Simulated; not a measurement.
All-electron atom: Au3+ in [Xe] 4f14 5d8.

Method: scalar-relativistic Kohn-Sham, PBE, spin-polarised, spherical densities, point nucleus; open shells are filled with parallel spins first (spin-orbit coupling, left out, can overturn this in heavy ions); computed with a radial shooting solver on a logarithmic mesh with Libxc functionals.

Energy parts (eV):
total: -517275.60
kinetic: 578939.94
electron-nucleus: -1284567.35
Hartree: 198178.81
exchange-correlation: -9826.99

Orbitals (lengths in bohr, moments of r in powers of bohr; r(max) is where P^2 peaks):
orbital  occ.  eigenvalue (eV)   r(max)
1s down     1        -80825.31  0.01041
1s up       1        -80825.31  0.01041
2s up       1        -14290.74  0.06016
2s down     1        -14290.58  0.06016
2p up       3        -12357.23  0.04981
2p down     3        -12357.10  0.04981
3s up       1        -3400.962   0.1696
3s down     1        -3400.902   0.1696
3p up       3        -2840.271   0.1690
3p down     3        -2840.203   0.1690
3d up       5        -2242.025   0.1376
3d down     5        -2241.908   0.1376
4s up       1        -766.9031   0.3826
4s down     1        -766.7477   0.3826
4p up       3        -583.0825   0.4028
4p down     3        -582.9389   0.4028
4d up       5        -362.5794   0.4103
4d down     5        -362.4128   0.4103
5s up       1        -145.1407   0.8480
5s down     1        -144.0677   0.8464
4f up       7        -117.8116   0.3755
4f down     7        -117.5726   0.3755
5p up       3         -96.2847   0.9517
5p down     3         -94.9628   0.9495
5d up       5         -41.3017    1.186
5d down     3         -39.8354    1.183
6s up       0         -33.6823    2.043
6s down     0         -32.7749    2.060
6p up       0         -23.9055    2.498
6p down     0         -23.2946    2.527

The highest occupied level is 5d down at -39.835 eV. For comparison, the ionisation energy in NIST's Atomic Spectra Database is 45 eV (theoretical). In exact Kohn-Sham theory the highest level is minus the ionisation energy, but local and semilocal functionals leave it too shallow, through self-interaction and a potential that decays too fast; potentials with the right tail come closer.

Run time: the calculation behind this took 0.67 s of wall time on one thread (processor not recorded).
